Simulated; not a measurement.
Saddle point of CH$_{5}$Cl$_{2}$In, singlet (CH₃Cl₂In ([CH3][In]([Cl])[Cl]) + H₂ → InHCl₂ ([Cl][InH][Cl]) + CH₄; bonds formed: In1–H6, C2–H5; bonds broken: In1–C2, H5–H6), PBE0-D4/def2-TZVP structure:

| atom | x (Å) | y (Å) | z (Å) |
| --- | --- | --- | --- |
| In1 | -1.0570 | 0.5429 | -0.1237 |
| C2 | 1.1368 | -0.2501 | -0.0237 |
| Cl3 | -1.9038 | 0.5121 | -2.2651 |
| Cl4 | -1.4519 | 2.2320 | 1.3909 |
| H5 | -0.1235 | -0.9297 | 0.4555 |
| H6 | -1.1589 | -1.2023 | 0.7113 |
| H7 | 1.4295 | -0.2366 | -1.0747 |
| H8 | 1.6368 | 0.5375 | 0.5426 |
| H9 | 1.4920 | -1.2057 | 0.3871 |

Energies are electronic, without zero-point energy. Barriers and step energies count from the start structure reached by relaxing down the imaginary mode; all methods use the PBE0-D4 structures, on which another method's saddle can fall below an end. Program: an electronic-structure code. Basis: def2-TZVPP, with def2-QZVPP for the basis limit. Cores are frozen in the correlated methods. Filled d shells of the heavier atoms are correlated. Core potentials replace the inner electrons of the atoms past krypton. The def2 sets are not built for correlating such inner shells, so the correlated values are less sure here. B3LYP uses VWN-RPA correlation. Extrapolation: Hartree–Fock as exp(−7.88 √X), correlation as X^−2.97.

```csv
method,barrier (kcal/mol),step energy (kcal/mol)
SPW92,37.22,-10.83
PBE-D4,45.04,-9.01
BLYP-D4,49.95,-8.91
r2SCAN-D4,?,-9.95
B97M-V,?,-13.54
PBE0-D4,46.58,-10.09
B3LYP-D4,50.61,-9.98
r2SCAN0-D4,?,-10.61
BHLYP-D4,52.68,-11.39
CAM-B3LYP-D4,50.17,-11.03
wB97X-V,50.23,-10.42
wB97M-V,49.84,-10.26
B2PLYP,51.27,-9.29
PBE-QIDH,48.70,-9.62
RPA on PBE,50.21,-8.99
HF,59.89,-13.47
MP2,51.11,-7.22
CCSD,51.89,-10.01
CCSD(T),50.44,-9.17
```

Task: Fill in the withheld barriers. (An estimate is asked for; the value comes from the calculation.)

Result: The calculation gives: r2SCAN0-D4 47.74; B97M-V 45.16; r2SCAN-D4 46.32 kcal/mol. Each is the energy of the saddle less that of the start structure, by the same method.

For comparison, the barrier by CCSD(T) at an estimated basis limit (MP2 extrapolated from triple and quadruple zeta, plus CCSD(T) − MP2 in triple zeta) is 50.02 kcal/mol.

The T1 diagnostic stays at or below 0.013.

Labels in which every atom is bracketed show which atoms are joined, not bond orders.

For scale, one of the runs: CCSD(T)/def2-TZVPP, 235 basis functions, launched by `dft run in.yaml --threads 8 --pin off --events-out ev --progress --plain --max-ram 19148MiB`. Hardware: 8 CPU threads of an Arm Neoverse V1, shared host. Wall time 98 s; peak host memory 4.4 GiB.
